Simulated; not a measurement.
Species: sum formula BN$_{2}$H$_{5}$, net charge 0, singlet state. SMILES: NBN

Atoms: B1, N2, N3, H4, H5, H6, H7, H8. Bonds: B1-N2, B1-N3, B1-H4, N2-H5, N2-H6, N3-H7, N3-H8.

Optimised bond lengths (Å) and angles (degrees) at several levels: SVWN5/def2-TZVP with the program; r2SCAN/def2-TZVP with the program; B3LYP-D3(BJ)/def2-TZVP with the program; PBE0/def2-TZVP with the program; MP2/def2-TZVP with the program.

```json
[
 {"coordinate": "B1-N2", "SVWN5/def2-TZVP": "1.404", "r2SCAN/def2-TZVP": "1.412", "B3LYP-D3(BJ)/def2-TZVP": "1.412", "PBE0/def2-TZVP": "1.409", "MP2/def2-TZVP": "1.414"},
 {"coordinate": "B1-H4", "SVWN5/def2-TZVP": "1.208", "r2SCAN/def2-TZVP": "1.199", "B3LYP-D3(BJ)/def2-TZVP": "1.195", "PBE0/def2-TZVP": "1.200", "MP2/def2-TZVP": "1.195"},
 {"coordinate": "N2-H5", "SVWN5/def2-TZVP": "1.016", "r2SCAN/def2-TZVP": "1.006", "B3LYP-D3(BJ)/def2-TZVP": "1.006", "PBE0/def2-TZVP": "1.005", "MP2/def2-TZVP": "1.006"},
 {"coordinate": "N2-H6", "SVWN5/def2-TZVP": "1.013", "r2SCAN/def2-TZVP": "1.004", "B3LYP-D3(BJ)/def2-TZVP": "1.003", "PBE0/def2-TZVP": "1.002", "MP2/def2-TZVP": "1.004"},
 {"coordinate": "N2-B1-N3", "SVWN5/def2-TZVP": "122.8", "r2SCAN/def2-TZVP": "122.6", "B3LYP-D3(BJ)/def2-TZVP": "122.9", "PBE0/def2-TZVP": "123.0", "MP2/def2-TZVP": "122.6"},
 {"coordinate": "N2-B1-H4", "SVWN5/def2-TZVP": "118.6", "r2SCAN/def2-TZVP": "118.7", "B3LYP-D3(BJ)/def2-TZVP": "118.6", "PBE0/def2-TZVP": "118.5", "MP2/def2-TZVP": "118.7"}
]
```
